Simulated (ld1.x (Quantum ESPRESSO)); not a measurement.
Varying the TM semilocal potential for U

Base potential:

- Element: uranium (U)
- Generator: ld1.x (Quantum ESPRESSO) 7.5
- Type: norm-conserving Troullier–Martins (semilocal form)
- Functional: revPBE
- Relativity: scalar-relativistic
- Frozen core: [Xe] 4f14 5d10 6s2
- Valence charge: 12
- Reference configuration: 5f3 6p6 6d1 7s1.5 7p0 (charge +0.5)
- Partial waves: 7s (bound): rc 3.45 bohr; 6p (bound): rc 2.00 bohr; 5f (bound): rc 1.20 bohr; 6d (bound): rc 4.05 bohr
- Local potential: the d channel
- Core correction: Bessel-smoothed model core, default radius (core density twice the valence density)

Cutoffs, loose and tight: the cutoffs (Ry, on a coarse ladder) from which the occupation-weighted sum of valence levels, in a spherical-Bessel basis at the reference potential, stays within 10 and 1 mRy of its value at 400 Ry. They do not see the model core or the augmentation charge, which bear on the density cutoff. Test errors are all-electron minus pseudo excitation energies from the reference, over the configurations 5f3 6p6 6d1 7s2 7p0; 5f3 6p6 6d1 7s1 7p0; 5f3 6p6 6d1 7s0 7p0; 5f4 6p6 6d0 7s2 7p0; 5f4 6p6 6d0 7s1 7p0; 5f3 6p6 6d2 7s0 7p0; 5f3 6p6 6d0 7s2 7p1. A dash means not determined; rows that change the core or the reference have their own tests. The largest error is taken over the tests solved by every variant that gives reliable tests at all: 5f3 6p6 6d1 7s0 7p0; 5f3 6p6 6d1 7s1 7p0; 5f3 6p6 6d1 7s2 7p0; 5f3 6p6 6d2 7s0 7p0; 5f4 6p6 6d0 7s1 7p0; 5f4 6p6 6d0 7s2 7p0.

A semilocal file is local in each channel, so a ghost entry of none says nothing of the separable form that plane-wave codes build from it.

| change | outcome | cutoff, loose | cutoff, tight | bound ghosts | largest test error (meV) |
| --- | --- | --- | --- | --- | --- |
| base | generated | 120 Ry | 160 Ry | none | -196 |
| wave 6d (bound): rc 4.05 bohr becomes 6d (bound): rc 2.60 bohr | generated | 120 Ry | 160 Ry | none | -194 |
| wave 6d (bound): rc 4.05 bohr becomes 6d (bound): rc 3.28 bohr | generated | 120 Ry | 160 Ry | none | -186 |
| wave 6d (bound): rc 4.05 bohr becomes 6d (bound): rc 3.68 bohr | generated | 120 Ry | 160 Ry | none | -187 |
| wave 6d (bound): rc 4.05 bohr becomes 6d (bound): rc 4.42 bohr | generated | 120 Ry | 160 Ry | none | -210 |
| wave 6d (bound): rc 4.05 bohr becomes 6d (bound): rc 5.00 bohr | generated | 120 Ry | 160 Ry | none | -246 |
| wave 6d (bound): rc 4.05 bohr becomes 6d (bound): rc 5.38 bohr | generated | 120 Ry | 160 Ry | none | -273 |

Question: What comes out with this change to the base: wave 6d (bound): rc 4.05 bohr becomes 6d (bound): rc 5.88 bohr?

Answer: outcome: generated; cutoff, loose: 120 Ry; cutoff, tight: 160 Ry; bound ghosts: none; largest test error (meV): -310.

Reading the sweep of the d radius (base included, trends over the rows without a ghost): The loose cutoff stays near 120 Ry.

Time and hardware: 8 timed runs behind this needed 3.1 to 5.7 s of wall time each (median 3.7 s), on one thread (processor not recorded).
